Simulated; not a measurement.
Reactions of CH3AlFI, SMILES `F[CH2][AlH][I]`.

Program: an electronic-structure code. Geometries: PBE0-D4/def2-TZVP. ΔE: electronic, gas phase. CBS: MP2 limit from def2 TZ/QZ plus the TZ coupled-cluster correction, frozen cores. This one scheme is used for every species, atoms too. Functionals use def2-TZVPP. Open shells (•) are unrestricted, without spin–orbit coupling. Spin–orbit coupling would lower the free atoms: a little for Al, C, F; strongly for I. def2 core potentials past Kr. Bonds to I are less sure, by a few kJ/mol each and by 10 to 20 or more in all where they break to atoms, as the def2 sets lack core-valence functions. One conformer a species, not always the lowest.

```
                                                    reaction  HF/CBS(def2) (kcal/mol)  ωB97M-V (kcal/mol)  PBE-D4 (kcal/mol)  CCSD/CBS(def2) (kcal/mol)  CCSD(T)/CBS(def2) (kcal/mol)
    `F[CH2][AlH][I]` + CH₄ → `[CH3][AlH][I]` + fluoromethane                     -6.9                -5.3               -4.4                       -5.9                          -5.7
                    `F[CH2][AlH][I]` → `[AlH2][I]` + `[CH]F`                     77.2                89.6               94.6                       89.2                          89.9
           `F[CH2][AlH][I]` + CH₃OH → `C[O][AlH][CH2]F` + HI                      4.6                 3.6                5.0                        4.9                           5.0
  `F[CH2][AlH][I]` + `O[SiH2]F` → `FCO[SiH2]F` + `[AlH2][I]`                      2.2                 6.8                7.8                        7.4                           7.7
          `F[CH2][AlH][I]` + SiH₄ → `F[CH2][AlH][SiH3]` + HI                     40.5                37.4               33.0                       37.6                          37.4
             `F[CH2][AlH][I]` + CH₄ → `C[CH2][AlH][I]` + H–F                    -10.0               -13.0              -12.5                      -15.5                         -15.9
`F[CH2][AlH][I]` + ethanol → `CC[O][AlH][I]` + fluoromethane                    -43.1               -39.4              -37.0                      -40.6                         -40.4
                `F[CH2][AlH][I]` → Al• + C• + F• + 3 H• + I•                    381.3               520.6              529.5                      515.7                         524.1
             `F[CH2][AlH][I]` + H₂O → `[OH][AlH][CH2]F` + HI                      3.2                 2.8                4.4                        4.5                           4.8
           `F[CH2][AlH][I]` + CH₃SH → `C[S][AlH][CH2]F` + HI                     13.7                10.1                8.9                       11.3                          10.7
```

Largest T1 diagnostic: 0.018, for Al•.

Wall-clock times of runs on species here (2 to 11 atoms): PBE0-D4/def2-TZVPP single point (21 runs), 0.15 to 4.5 s each; PBE-D4/def2-TZVPP single point (21 runs), 0.2 to 3.5 s each; B97M-V/def2-TZVPP single point (17 runs), 0.45 to 11 s each; PBE0-D4/def2-TZVP vibrational analysis (17 runs), 0.8 s to 2.8 min each; PBE0-D4/def2-TZVP relaxation (21 runs), 0.76 to 98 s each; CCSD(T)/def2-TZVPP single point (21 runs), 0.25 s to 7.2 min each. They ran on 2 to 4 threads of various Arm Neoverse and Intel Xeon processors (where recorded). Some hosts were shared, so the times are rough. The program was a development build.
